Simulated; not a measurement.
Tm III, configuration [Xe] 4f13 (the NIST ground configuration).

Calculated with a radial shooting solver on a logarithmic mesh with Libxc functionals: Dirac Kohn-Sham, OLYP, spin-unpolarised, spherical densities, finite nucleus; open shells fill j = l - 1/2 first; Fermi nuclear charge, rms radius 5.2256 fm.

Energy parts (eV):
total: -369666.80
kinetic: 409214.42
electron-nucleus: -915250.82
Hartree: 144308.99
exchange-correlation: -7939.38

Orbitals (lengths in bohr, moments of r in powers of bohr; r(90%) holds 90 % of the orbital's charge):
orbital  occ.  eigenvalue (eV)      <r^2>  r(90%)   <1/r>      <r>
1s1/2       2        -59212.21  0.0005487  0.0363   79.05  0.02002
2s1/2       2        -10002.32   0.008457   0.131   19.05  0.08430
2p1/2       2        -9536.400   0.006089   0.116   19.03  0.07008
2p3/2       4        -8556.454   0.007303   0.126   16.42  0.07746
3s1/2       2        -2259.625    0.05570   0.324   6.980   0.2205
3p1/2       2        -2054.346    0.05145   0.316   6.897   0.2102
3p3/2       4        -1847.290    0.05824   0.335   6.229   0.2241
3d3/2       4        -1497.011    0.04571   0.307   6.118   0.1972
3d5/2       6        -1451.686    0.04759   0.313   5.955   0.2015
4s1/2       2        -456.5779     0.2799   0.716   2.921   0.4977
4p1/2       2        -373.9631     0.2918   0.737   2.812   0.5060
4p3/2       4        -327.1855     0.3296   0.783   2.579   0.5380
4d3/2       4        -191.2182     0.3707   0.850   2.358   0.5648
4d5/2       6        -182.6972     0.3857   0.867   2.301   0.5761
4f5/2       6         -18.4505     0.8400    1.37   1.714   0.7854
4f7/2       7         -17.2408     0.8912    1.41   1.683   0.8052
5s1/2       2         -67.9907      1.700    1.78   1.086    1.228
5p1/2       2         -45.6235      2.175    2.03  0.9537    1.382
5p3/2       4         -39.8164      2.538    2.20  0.8727    1.492

The highest occupied level is 4f7/2 at -17.241 eV. For comparison, the ionisation energy in NIST's Atomic Spectra Database is 23.66 eV (semi-empirical). In exact Kohn-Sham theory the highest level is minus the ionisation energy, but local and semilocal functionals leave it too shallow, through self-interaction and a potential that decays too fast; potentials with the right tail come closer. The density falls to 0.001 e/bohr^3 at r = 3.33 bohr. The electron density at the nucleus is 9.498e+05 e/bohr^3. Summed over all electrons, <r^2> = 36.41 bohr^2, which gives a Langevin (diamagnetic) susceptibility term of -28.8 x 10^-6 cm^3/mol.

Beside tabulated values, note that spin-unpolarised runs miss the spin-polarisation part of the exchange energy of open shells.

The calculation behind this needed 0.21 s of wall time on one thread (processor not recorded).
